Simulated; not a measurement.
Abstraction of F: C2H2FI + SiH2(CH3)(SiH2) → C2H2I + CH7FSi2

Species: C2H2FI `F/C=C/I`, singlet; SiH2(CH3)(SiH2), doublet; C2H2I `[H]/[C]=C\I`, doublet; CH7FSi2 `C[SiH2][SiH2]F`, singlet. A radical takes F: the energy is the difference in strength between the C–F bond broken and the Si–F bond made.

Shapes, held fixed at every level: PBE0-D4/def2-TZVP. Flexible molecules stand in one conformer, not always the lowest. Programs: an electronic-structure code. The zero-point and thermal change to 298 K, harmonic and unscaled (PBE0-D4/def2-TZVP), is -4.3 kJ/mol.

```csv
level,kind,ΔH(298 K) (kJ/mol)
HF/def2-TZVPP,Hartree–Fock,-147.5
SPW92/def2-TZVPP,LDA,-76.9
r2SCAN-D4/def2-TZVPP,meta-GGA,-111.4
B3LYP-D4/def2-TZVPP,global hybrid,-114.0
r2SCAN0-D4/def2-TZVPP,global hybrid,-112.0
wB97X-V/def2-TZVPP,range-separated hybrid,-106.4
B2PLYP/def2-TZVPP,double hybrid,-115.8
```

B2PLYP/def2-TZVPP gives ΔH(298 K) = -115.8 kJ/mol; the levels span -147.5 to -76.9. The median of the levels is -112.0. No measured value is set beside it here. Spin contamination: C2H2I (⟨S²⟩ up to 0.98). Open shells run unrestricted. For atoms past krypton def2 sets carry core potentials with scalar relativity. Outer-core shells of I are correlated, in sets that cover them unevenly.

Timing: 32 timed runs behind this (inputs of 5 to 11 atoms) needed 1.1 s to 1.7 min of wall time each (median 4.7 s), on 2 to 4 threads of AMD EPYC 7B13 or Arm Neoverse V1 (where recorded). Some hosts were shared with other jobs. The program was a development build.
